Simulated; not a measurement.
Born–Oppenheimer molecular dynamics of H₁₀N₂Si₂ (14 atoms, charge 0, multiplicity 1). It starts from a rough guess of a transition structure, not a stationary point.

Theory: UKS revPBE/6-31G.

```yaml
ensemble: NVE (velocity Verlet)
time_step: 0.5 fs
steps_asked: 150
starting_velocities_drawn_for: 600 K
seed: 922876
```

Frames 0.5 fs apart, positions in Å, forces in eV/Å.

Velocities at 40 fs (Å/ps):

```
Si -4.80 6.15 8.09
Si -1.70 -9.28 -0.05
H 36.42 13.75 -0.09
H 0.27 -5.51 20.28
N 1.84 -6.16 -0.22
H -16.38 106.83 -51.20
N 4.71 2.85 -14.92
H 2.33 8.66 25.45
H 14.93 20.04 -3.25
H -10.82 -13.21 1.66
H -5.55 -2.40 -8.36
H 5.04 14.43 12.49
H 25.95 -30.77 -28.47
H 37.86 21.56 17.82
```

```xyz
14
Properties=species:S:1:pos:R:3:forces:R:3 time_fs=40 energy_less_start_eV=-0.811 T=1116
Si -0.466 -0.978 0.255 2.43 -1.97 1.64
Si 0.654 0.895 1.605 -0.40 0.73 -0.08
H 0.762 -1.573 -0.488 -0.25 -0.05 0.65
H -1.108 -2.267 0.939 0.44 0.85 0.26
N -1.702 -0.793 -0.921 -1.53 0.95 -0.73
H 0.857 1.596 -1.611 -0.16 0.11 -0.51
N 0.976 0.593 -1.612 -1.38 2.71 1.87
H 2.071 0.562 2.267 -0.83 0.14 -0.68
H -0.029 1.864 2.680 0.21 -0.86 -0.56
H 0.717 1.837 0.317 0.39 -0.26 1.32
H -2.665 -0.938 -0.645 -0.42 -0.39 0.10
H -1.633 0.052 -1.451 0.02 0.74 -1.09
H 0.740 0.063 -2.353 -1.55 -1.92 -3.77
H 1.827 0.313 -1.283 3.04 -0.78 1.58
14
Properties=species:S:1:pos:R:3:forces:R:3 time_fs=40.5 energy_less_start_eV=-0.877 T=1159
Si -0.469 -0.975 0.259 2.58 -2.10 1.59
Si 0.653 0.890 1.605 -0.37 0.80 0.02
H 0.780 -1.567 -0.488 -0.43 0.01 0.73
H -1.107 -2.269 0.949 0.47 0.89 0.21
N -1.701 -0.796 -0.921 -1.60 1.20 -0.88
H 0.849 1.649 -1.638 0.18 -1.90 -0.50
N 0.978 0.594 -1.619 -0.99 3.62 1.53
H 2.071 0.567 2.278 -0.86 0.12 -0.72
H -0.021 1.873 2.678 0.19 -0.89 -0.58
H 0.712 1.830 0.320 0.41 -0.26 1.26
H -2.668 -0.940 -0.649 -0.31 -0.38 0.08
H -1.631 0.061 -1.446 0.00 0.48 -0.93
H 0.751 0.045 -2.371 -1.15 -1.28 -2.89
H 1.850 0.323 -1.272 1.88 -0.31 1.07
14
Properties=species:S:1:pos:R:3:forces:R:3 time_fs=41 energy_less_start_eV=-0.858 T=1147
Si -0.471 -0.972 0.264 2.70 -2.19 1.54
Si 0.652 0.886 1.605 -0.35 0.85 0.12
H 0.797 -1.560 -0.485 -0.57 0.05 0.80
H -1.105 -2.268 0.960 0.48 0.92 0.17
N -1.701 -0.799 -0.922 -1.68 1.49 -1.05
H 0.841 1.698 -1.665 0.44 -3.16 -0.45
N 0.980 0.597 -1.626 -0.50 3.60 0.96
H 2.070 0.572 2.289 -0.87 0.10 -0.75
H -0.013 1.880 2.675 0.16 -0.91 -0.57
H 0.708 1.823 0.325 0.43 -0.23 1.17
H -2.672 -0.943 -0.653 -0.18 -0.36 0.06
H -1.628 0.070 -1.443 -0.02 0.15 -0.73
H 0.759 0.025 -2.397 -0.67 -0.42 -1.73
H 1.877 0.332 -1.259 0.64 0.12 0.47
14
Properties=species:S:1:pos:R:3:forces:R:3 time_fs=41.5 energy_less_start_eV=-0.757 T=1083
Si -0.473 -0.969 0.268 2.78 -2.24 1.49
Si 0.651 0.881 1.605 -0.35 0.86 0.21
H 0.812 -1.553 -0.481 -0.70 0.09 0.84
H -1.102 -2.266 0.972 0.48 0.93 0.13
N -1.701 -0.802 -0.922 -1.75 1.79 -1.20
H 0.834 1.740 -1.694 0.63 -3.90 -0.37
N 0.982 0.600 -1.633 -0.05 3.14 0.36
H 2.066 0.577 2.297 -0.86 0.07 -0.77
H -0.005 1.885 2.670 0.12 -0.91 -0.55
H 0.705 1.815 0.333 0.45 -0.19 1.05
H -2.677 -0.946 -0.656 -0.03 -0.33 0.02
H -1.626 0.079 -1.442 -0.06 -0.20 -0.52
H 0.766 0.003 -2.427 -0.21 0.43 -0.58
H 1.905 0.341 -1.244 -0.47 0.45 -0.11
14
Properties=species:S:1:pos:R:3:forces:R:3 time_fs=42 energy_less_start_eV=-0.606 T=988
Si -0.474 -0.967 0.272 2.83 -2.25 1.43
Si 0.650 0.877 1.605 -0.35 0.84 0.30
H 0.826 -1.546 -0.474 -0.79 0.11 0.86
H -1.098 -2.261 0.983 0.48 0.92 0.11
N -1.701 -0.804 -0.923 -1.80 2.05 -1.33
H 0.828 1.772 -1.723 0.76 -4.29 -0.28
N 0.984 0.603 -1.640 0.30 2.60 -0.14
H 2.060 0.582 2.304 -0.82 0.03 -0.77
H 0.004 1.887 2.663 0.07 -0.90 -0.50
H 0.703 1.806 0.344 0.47 -0.12 0.90
H -2.681 -0.950 -0.660 0.12 -0.29 -0.01
H -1.623 0.088 -1.442 -0.09 -0.52 -0.33
H 0.772 -0.018 -2.458 0.16 1.15 0.39
H 1.933 0.352 -1.230 -1.34 0.68 -0.62
14
Properties=species:S:1:pos:R:3:forces:R:3 time_fs=42.5 energy_less_start_eV=-0.451 T=891
Si -0.476 -0.965 0.277 2.85 -2.24 1.37
Si 0.649 0.873 1.605 -0.37 0.80 0.38
H 0.838 -1.538 -0.466 -0.87 0.13 0.87
H -1.093 -2.254 0.995 0.46 0.89 0.09
N -1.701 -0.806 -0.924 -1.81 2.25 -1.41
H 0.825 1.794 -1.753 0.86 -4.47 -0.19
N 0.986 0.607 -1.646 0.54 2.12 -0.53
H 2.052 0.587 2.308 -0.75 -0.01 -0.76
H 0.013 1.887 2.656 0.02 -0.87 -0.45
H 0.702 1.797 0.357 0.49 -0.05 0.72
H -2.685 -0.955 -0.664 0.25 -0.24 -0.04
H -1.621 0.096 -1.444 -0.13 -0.80 -0.16
H 0.779 -0.036 -2.488 0.44 1.69 1.13
H 1.957 0.364 -1.217 -1.96 0.80 -1.02
14
Properties=species:S:1:pos:R:3:forces:R:3 time_fs=43 energy_less_start_eV=-0.337 T=818
Si -0.477 -0.962 0.282 2.84 -2.19 1.29
Si 0.648 0.869 1.605 -0.41 0.72 0.46
H 0.848 -1.530 -0.455 -0.92 0.14 0.86
H -1.087 -2.245 1.007 0.43 0.85 0.08
N -1.702 -0.807 -0.925 -1.79 2.38 -1.44
H 0.823 1.805 -1.784 0.92 -4.51 -0.10
N 0.988 0.611 -1.653 0.70 1.74 -0.83
H 2.042 0.592 2.311 -0.67 -0.06 -0.74
H 0.022 1.886 2.647 -0.05 -0.82 -0.37
H 0.703 1.788 0.372 0.51 0.05 0.53
H -2.689 -0.961 -0.668 0.35 -0.20 -0.07
H -1.619 0.102 -1.445 -0.16 -1.00 -0.04
H 0.787 -0.050 -2.516 0.62 2.06 1.66
H 1.977 0.378 -1.207 -2.38 0.84 -1.31
14
Properties=species:S:1:pos:R:3:forces:R:3 time_fs=43.5 energy_less_start_eV=-0.294 T=791
Si -0.478 -0.961 0.287 2.80 -2.11 1.20
Si 0.647 0.864 1.605 -0.46 0.62 0.53
H 0.856 -1.522 -0.443 -0.95 0.14 0.84
H -1.079 -2.234 1.020 0.39 0.78 0.09
N -1.703 -0.808 -0.926 -1.72 2.43 -1.41
H 0.824 1.805 -1.814 0.94 -4.44 0.01
N 0.990 0.616 -1.660 0.80 1.46 -1.06
H 2.030 0.597 2.312 -0.55 -0.11 -0.70
H 0.031 1.882 2.637 -0.13 -0.75 -0.28
H 0.704 1.780 0.387 0.53 0.16 0.31
H -2.692 -0.967 -0.672 0.42 -0.16 -0.08
H -1.618 0.106 -1.446 -0.19 -1.13 0.04
H 0.796 -0.059 -2.539 0.74 2.28 2.03
H 1.991 0.394 -1.200 -2.63 0.83 -1.51
14
Properties=species:S:1:pos:R:3:forces:R:3 time_fs=44 energy_less_start_eV=-0.342 T=822
Si -0.478 -0.959 0.292 2.73 -2.00 1.10
Si 0.646 0.860 1.606 -0.53 0.49 0.59
H 0.861 -1.514 -0.428 -0.96 0.12 0.80
H -1.071 -2.221 1.032 0.34 0.70 0.10
N -1.704 -0.809 -0.928 -1.61 2.40 -1.33
H 0.827 1.795 -1.845 0.93 -4.27 0.11
N 0.993 0.621 -1.668 0.86 1.24 -1.26
H 2.018 0.602 2.312 -0.42 -0.16 -0.64
H 0.040 1.877 2.627 -0.21 -0.67 -0.18
H 0.707 1.771 0.404 0.56 0.29 0.09
H -2.694 -0.973 -0.676 0.45 -0.13 -0.09
H -1.617 0.107 -1.448 -0.21 -1.18 0.08
H 0.807 -0.062 -2.558 0.80 2.38 2.26
H 1.998 0.412 -1.196 -2.73 0.78 -1.63
14
Properties=species:S:1:pos:R:3:forces:R:3 time_fs=44.5 energy_less_start_eV=-0.481 T=911
Si -0.479 -0.957 0.297 2.64 -1.87 0.99
Si 0.645 0.856 1.606 -0.61 0.35 0.62
H 0.864 -1.505 -0.412 -0.94 0.10 0.76
H -1.062 -2.206 1.045 0.29 0.60 0.13
N -1.706 -0.809 -0.930 -1.46 2.30 -1.20
H 0.832 1.775 -1.875 0.89 -3.95 0.21
N 0.995 0.625 -1.675 0.88 1.02 -1.44
H 2.004 0.607 2.309 -0.26 -0.22 -0.57
H 0.048 1.869 2.617 -0.31 -0.57 -0.05
H 0.711 1.763 0.421 0.57 0.43 -0.15
H -2.694 -0.980 -0.680 0.44 -0.10 -0.09
H -1.616 0.105 -1.449 -0.22 -1.14 0.06
H 0.820 -0.060 -2.571 0.81 2.37 2.38
H 1.999 0.432 -1.197 -2.72 0.69 -1.66
14
Properties=species:S:1:pos:R:3:forces:R:3 time_fs=45 energy_less_start_eV=-0.695 T=1048
Si -0.479 -0.956 0.302 2.52 -1.71 0.87
Si 0.643 0.852 1.606 -0.71 0.19 0.63
H 0.865 -1.496 -0.393 -0.90 0.07 0.70
H -1.052 -2.190 1.058 0.22 0.48 0.17
N -1.708 -0.809 -0.932 -1.26 2.11 -1.01
H 0.839 1.745 -1.905 0.79 -3.43 0.28
N 0.998 0.631 -1.683 0.88 0.74 -1.58
H 1.990 0.610 2.306 -0.07 -0.29 -0.49
H 0.055 1.861 2.606 -0.40 -0.45 0.08
H 0.717 1.757 0.437 0.59 0.56 -0.37
H -2.694 -0.987 -0.685 0.39 -0.09 -0.08
H -1.616 0.100 -1.450 -0.22 -1.01 0.00
H 0.834 -0.052 -2.579 0.77 2.26 2.41
H 1.994 0.453 -1.201 -2.58 0.57 -1.60
14
Properties=species:S:1:pos:R:3:forces:R:3 time_fs=45.5 energy_less_start_eV=-0.952 T=1211
Si -0.479 -0.955 0.307 2.37 -1.52 0.74
Si 0.642 0.848 1.606 -0.82 0.03 0.60
H 0.864 -1.487 -0.373 -0.84 0.03 0.62
H -1.042 -2.172 1.072 0.14 0.35 0.21
N -1.710 -0.808 -0.934 -1.04 1.85 -0.77
H 0.848 1.706 -1.935 0.63 -2.62 0.30
N 1.000 0.636 -1.691 0.83 0.30 -1.67
H 1.975 0.614 2.301 0.13 -0.35 -0.39
H 0.062 1.851 2.595 -0.50 -0.33 0.22
H 0.724 1.751 0.453 0.61 0.69 -0.58
H -2.693 -0.994 -0.690 0.30 -0.08 -0.06
H -1.617 0.093 -1.451 -0.21 -0.80 -0.11
H 0.851 -0.039 -2.581 0.70 2.03 2.32
H 1.982 0.476 -1.209 -2.30 0.41 -1.44
```

Of the whole run (75 fs, mean temperature of the second half 1244 K): The conserved energy stayed within 1.3 meV per atom of its start (net change 0.17 meV per atom), so the integration is sound. The kinetic energy rose, since the run started high on the potential surface and went downhill. It ends in pieces (H3N + H7NSi2), so much of that is their flight and rotation, not heat. A run of 0.075 ps of so small a system gives no equilibrium averages. The orbitals were unrestricted but ended closed-shell. Limits of this set-up: no polarisation functions.

The run took 20 min on 1 thread of Arm Neoverse N1, on a shared host, peak memory 0.15 GiB.
